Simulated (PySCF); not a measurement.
Method: PBE-D3(BJ)/def2-TZVP // M06-2X/def2-TZVP (PySCF 2.14.0). Isolated molecules, 0 K electronic values unless said otherwise. Excitations are Tamm–Dancoff values on a coarser integration grid. The basis has no diffuse functions, so Rydberg states are missing or too high.

Reference species (SMILES): `C#COC` (neutral, multiplicity 1).

```yaml
S1 excitation (TDA): 6.12 eV
HOMO–LUMO gap: 5.99 eV
S1 oscillator strength: 0.000
HOMO: -5.78 eV
```

After one change: the S1 excitation (TDA) falls by 0.92 eV; the HOMO–LUMO gap decreases by 0.88 eV; the S1 oscillator strength hardly moves; the HOMO increases by 0.33 eV.

### Question
Name the change that produced these shifts. The new species is one of these.
A) `C=C=CO`
B) `CC#CO`
C) `C=C1CO1`
D) `C#CCO`

### Answer
B, `CC#CO`
